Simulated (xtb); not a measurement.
xtb input (GFN2-xTB):

```bash
xtb mol.xyz --gfn 2 --sp --chrg 1 --uhf 1
```
mol.xyz:
```
3

Sn    -0.00349532    -0.01260940     0.62871775
Cl     1.19244980     1.38873918    -0.89050383
Cl    -1.18216943    -1.35165270    -0.95866602
```

Output:

```
-----------------------------------------------------------
     |                   =====================                   |
     |                           x T B                           |
     |                   =====================                   |
     |                         S. Grimme                         |
     |          Mulliken Center for Theoretical Chemistry        |
     |                    University of Bonn                     |
      -----------------------------------------------------------

   xtb is free software: you can redistribute it and/or modify it under
   the terms of the GNU Lesser General Public License as published by
   the Free Software Foundation, either version 3 of the License, or
   (at your option) any later version.

   xtb is distributed in the hope that it will be useful,
   but WITHOUT ANY WARRANTY; without even the implied warranty of
   MERCHANTABILITY or FITNESS FOR A PARTICULAR PURPOSE.  See the
   GNU Lesser General Public License for more details.

   Cite this work as:
   * C. Bannwarth, E. Caldeweyher, S. Ehlert, A. Hansen, P. Pracht,
     J. Seibert, S. Spicher, S. Grimme, WIREs Comput. Mol. Sci., 2020, 11,
     e01493. DOI: 10.1002/wcms.1493

   for GFN2-xTB:
   * C. Bannwarth, S. Ehlert and S. Grimme., J. Chem. Theory Comput., 2019,
     15, 1652-1671. DOI: 10.1021/acs.jctc.8b01176
   for GFN1-xTB:
   * S. Grimme, C. Bannwarth, P. Shushkov, J. Chem. Theory Comput., 2017,
     13, 1989-2009. DOI: 10.1021/acs.jctc.7b00118
   for GFN0-xTB:
   * P. Pracht, E. Caldeweyher, S. Ehlert, S. Grimme, ChemRxiv, 2019, preprint.
     DOI: 10.26434/chemrxiv.8326202.v1
   for GFN-FF:
   * S. Spicher and S. Grimme, Angew. Chem. Int. Ed., 2020, 59, 15665-15673.
     DOI: 10.1002/anie.202004239

   for ALPB and GBSA implicit solvation:
   * S. Ehlert, M. Stahn, S. Spicher, S. Grimme, J. Chem. Theory Comput.,
     2021, 17, 4250-4261. DOI: 10.1021/acs.jctc.1c00471

   for ddCOSMO and CPCM-X implicit solvation:
   * M. Stahn, S. Ehlert, S. Grimme, J. Phys. Chem. A,
     2023, XX, XXXX-XXXX. DOI: 10.1021/acs.jpca.3c04382

   for DFT-D4:
   * E. Caldeweyher, C. Bannwarth and S. Grimme, J. Chem. Phys., 2017,
     147, 034112. DOI: 10.1063/1.4993215
   * E. Caldeweyher, S. Ehlert, A. Hansen, H. Neugebauer, S. Spicher,
     C. Bannwarth and S. Grimme, J. Chem. Phys., 2019, 150, 154122.
     DOI: 10.1063/1.5090222
   * E. Caldeweyher, J.-M. Mewes, S. Ehlert and S. Grimme, Phys. Chem. Chem. Phys.
     2020, 22, 8499-8512. DOI: 10.1039/D0CP00502A

   for sTDA-xTB:
   * S. Grimme and C. Bannwarth, J. Chem. Phys., 2016, 145, 054103.
     DOI: 10.1063/1.4959605

   in the mass-spec context:
   * V. Asgeirsson, C. Bauer and S. Grimme, Chem. Sci., 2017, 8, 4879.
[...]
        13                         -0.3632380              -9.8842
        14                         -0.3629645              -9.8768
       ...                                ...                  ...
        27                          0.2358201               6.4170
      -------------------------------------------------------------
                  HL-Gap            0.1804931 Eh            4.9115 eV
             Fermi-level           -0.6017546 Eh          -16.3746 eV

 SCC (total)                   0 d,  0 h,  0 min,  0.007 sec
 SCC setup                      ...        0 min,  0.000 sec (  1.199%)
 Dispersion                     ...        0 min,  0.000 sec (  0.192%)
 classical contributions        ...        0 min,  0.000 sec (  0.150%)
 integral evaluation            ...        0 min,  0.001 sec (  8.909%)
 iterations                     ...        0 min,  0.005 sec ( 73.545%)
 molecular gradient             ...        0 min,  0.001 sec ( 14.806%)
 printout                       ...        0 min,  0.000 sec (  1.056%)

         :::::::::::::::::::::::::::::::::::::::::::::::::::::
         ::                     SUMMARY                     ::
         :::::::::::::::::::::::::::::::::::::::::::::::::::::
         :: total energy             -10.824659002782 Eh    ::
         :: gradient norm              0.008195877794 Eh/a0 ::
         :: HOMO-LUMO gap              4.911468014051 eV    ::
         ::.................................................::
         :: SCC energy               -10.826271074938 Eh    ::
         :: -> isotropic ES            0.062040433777 Eh    ::
         :: -> anisotropic ES         -0.006061606806 Eh    ::
         :: -> anisotropic XC         -0.002733817704 Eh    ::
         :: -> dispersion             -0.002329091888 Eh    ::
         :: repulsion energy           0.001612072156 Eh    ::
         :: add. restraining           0.000000000000 Eh    ::
         :: total charge               1.000000000000 e     ::
         :::::::::::::::::::::::::::::::::::::::::::::::::::::

           -------------------------------------------------
          |                Property Printout                |
           -------------------------------------------------

    * Orbital Energies and Occupations

         #    Occupation            Energy/Eh            Energy/eV
      -------------------------------------------------------------
         1        2.0000           -1.2517827             -34.0627
         2        2.0000           -1.2468685             -33.9290
         3        2.0000           -1.0994126             -29.9165
         4        2.0000           -0.6814490             -18.5432
         5        2.0000           -0.6748126             -18.3626
         6        2.0000           -0.6638044             -18.0630
         7        2.0000           -0.6596992             -17.9513
         8        1.8130           -0.6489718             -17.6594
         9        1.1870           -0.6461799             -17.5835 (HOMO)
        10                         -0.4656868             -12.6720 (LUMO)
        11                         -0.4147605             -11.2862
        12                         -0.4030568             -10.9677
        13                         -0.3632380              -9.8842
        14                         -0.3629645              -9.8768
        15                         -0.3210121              -8.7352
        16                         -0.2240538              -6.0968
        17                         -0.2020609              -5.4984
        18                         -0.1999629              -5.4413
        19                         -0.1989104              -5.4126
        20                         -0.1978440              -5.3836
       ...                                ...                  ...
        27                          0.2358201               6.4170
      -------------------------------------------------------------
                  HL-Gap            0.1804931 Eh            4.9115 eV
             Fermi-level           -0.6017546 Eh          -16.3746 eV

     #   Z          covCN         q      C6AA      α(0)
     1  50 Sn       1.605     0.646   428.802    44.562
     2  17 Cl       0.802     0.177    93.935    14.826
     3  17 Cl       0.802     0.177    93.935    14.826

 Mol. C6AA /au·bohr⁶  :       1574.427808
 Mol. C8AA /au·bohr⁸  :     125209.778588
 Mol. α(0) /au        :         74.215008

Wiberg/Mayer (AO) data.
largest (>0.10) Wiberg bond orders for each atom

 ---------------------------------------------------------------------------
     #   Z sym  total        # sym  WBO       # sym  WBO       # sym  WBO
 ---------------------------------------------------------------------------
     1  50 Sn   2.356 --     2 Cl   1.178     3 Cl   1.178
     2  17 Cl   1.408 --     1 Sn   1.178     3 Cl   0.230
     3  17 Cl   1.408 --     1 Sn   1.178     2 Cl   0.230
 ---------------------------------------------------------------------------

Topologies differ in total number of bonds
Writing topology from bond orders to xtbtopo.mol

molecular dipole:
                 x           y           z       tot (Debye)
 q only:       -0.001      -0.003       0.149
   full:       -0.007      -0.024       1.178       2.995
molecular quadrupole (traceless):
                xx          xy          yy          xz          yz          zz
 q only:       -0.402       3.086       0.486       0.060       0.029      -0.085
  q+dip:       -2.304       4.009      -1.149       0.048      -0.070       3.453
   full:       -1.330      -0.028      -1.337      -0.023      -0.081       2.668

           -------------------------------------------------
          | TOTAL ENERGY              -10.824659002782 Eh   |
          | GRADIENT NORM               0.008195877794 Eh/α |
          | HOMO-LUMO GAP               4.911468014051 eV   |
           -------------------------------------------------

------------------------------------------------------------------------
Note: The following floating-point exceptions are signalling: IEEE_UNDERFLOW_FLAG IEEE_DENORMAL
normal termination of xtb
------------------------------------------------------------------------
 total:
 SCF:
```
